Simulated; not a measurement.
One change: `CBNC=[Se]` becomes `CB[NH][AlH2]`.

PBE0-D4/def2-TZVP geometries, multiplicity 1. Each molecule was computed in one conformer, which needn't be the lowest.

Scalar relativity is left out up to krypton.

| property | `CBNC=[Se]` |
| --- | --- |
| HOMO energy (ωB97M-V/def2-TZVPP) / eV | -8.41 |
| size of the dipole moment (B3LYP/def2-TZVPP) / D | 2.78 |
| HOMO–LUMO gap (ωB97M-V/def2-TZVPP) / eV | 8.19 |
| size of the dipole moment (PBE/def2-TZVPP) / D | 2.58 |
| HOMO energy (PBE/def2-TZVPP) / eV | -5.16 |
| LUMO energy (PBE/def2-TZVPP) / eV | -3.06 |

Question: What does the change do to each property? (Estimate.)

Answer: Computed: 
```json
{"property": "HOMO energy (ωB97M-V/def2-TZVPP) / eV", "`CB[NH][AlH2]`": "-9.92", "shift": "-1.51"}
{"property": "size of the dipole moment (B3LYP/def2-TZVPP) / D", "`CB[NH][AlH2]`": "1.96", "shift": "-0.82"}
{"property": "HOMO–LUMO gap (ωB97M-V/def2-TZVPP) / eV", "`CB[NH][AlH2]`": "11.11", "shift": "2.92"}
{"property": "size of the dipole moment (PBE/def2-TZVPP) / D", "`CB[NH][AlH2]`": "2.03", "shift": "-0.55"}
{"property": "HOMO energy (PBE/def2-TZVPP) / eV", "`CB[NH][AlH2]`": "-6.45", "shift": "-1.29"}
{"property": "LUMO energy (PBE/def2-TZVPP) / eV", "`CB[NH][AlH2]`": "-1.08", "shift": "1.98"}
```

With PBE0 the HOMO falls by 1.43 eV and the LUMO rises by 1.90 eV, so the gap widens by about 3.33 eV. PBE moves the HOMO by -1.29 eV and ωB97M-V by -1.51 eV. Dipoles are sizes alone; their direction can turn.

B3LYP here is the variant with VWN-RPA as its local correlation; programs differ in this.

Spin–orbit coupling is left out; it splits and shifts lone-pair levels of the heavy atoms by tenths of an eV.

Positive LUMOs are unbound, so they and the gaps depend on the basis.

Wall times of runs on species here (11 atoms): PBE0-D4/def2-TZVPP single point (2 runs), 3 to 3.6 s each; wB97M-V/def2-TZVPP single point (2 runs), 12 to 15 s each; B97M-V/def2-TZVPP single point (2 runs), 13 to 22 s each; PBE0-D4/def2-TZVP relaxation (2 runs), 29 to 37 s each; PBE0-D4/def2-TZVP vibrational analysis (2 runs), 2.8 to 7.5 min each. They ran on 2 to 4 threads of Arm Neoverse V2 (where recorded). Some hosts were shared, and the program was a development build.
